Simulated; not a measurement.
Ac16+, configuration [Xe] 4f14 5d5 (the NIST ground configuration).

All-electron calculation, non-relativistic Kohn-Sham, LDA (Slater exchange, Perdew-Wang correlation), spin-unpolarised, spherical densities, point nucleus; relativity is left out, which matters for an element this heavy. Program: a radial shooting solver on a logarithmic mesh with Libxc functionals.

Energy parts (eV):
| part | energy |
|---|---|
| total | -643148.81 |
| kinetic | 642978.40 |
| electron-nucleus | -1504825.73 |
| Hartree | 229348.84 |
| exchange-correlation | -10650.32 |

Orbitals (lengths in bohr, moments of r in powers of bohr; <r^-3> diverges for s and p1/2; r(max) is where P^2 peaks):
orbital,occ.,eigenvalue (eV),r(max),<r^-3>,<r^4>
1s,2,-93992.70,0.01129,-,3.754e-07
2s,2,-16425.31,0.06114,-,0.00005907
2p,6,-15885.41,0.04732,25350,0.00003666
3s,2,-4303.313,0.1656,-,0.001922
3p,6,-4040.583,0.1553,5694,0.001672
3d,10,-3548.597,0.1211,1032,0.001076
4s,2,-1272.971,0.3627,-,0.03807
4p,6,-1153.329,0.3597,1448,0.03941
4d,10,-930.4794,0.3476,239.6,0.04170
4f,14,-623.1874,0.2969,60.19,0.04463
5s,2,-480.5580,0.7437,-,0.6050
5p,6,-433.5157,0.7655,370.2,0.7078
5d,5,-350.2353,0.8168,54.48,1.005

The highest occupied level is 5d at -350.24 eV. Summed over all electrons, <r^2> = 15.58 bohr^2, which gives a Langevin (diamagnetic) susceptibility term of -12.3 x 10^-6 cm^3/mol. The density falls to 0.001 e/bohr^3 at r = 1.96 bohr. For comparison, the ionisation energy in NIST's Atomic Spectra Database is 355 eV (theoretical). In exact Kohn-Sham theory the highest level is minus the ionisation energy, but local and semilocal functionals leave it too shallow, through self-interaction and a potential that decays too fast; potentials with the right tail come closer. Virial ratio -V/T = 2.00027. The electron density at the nucleus is 5.075e+05 e/bohr^3.

Beside tabulated values, note that spin-unpolarised runs miss the spin-polarisation part of the exchange energy of open shells.

Cost: the calculation behind this needed 0.16 s of wall time on one thread (processor not recorded).
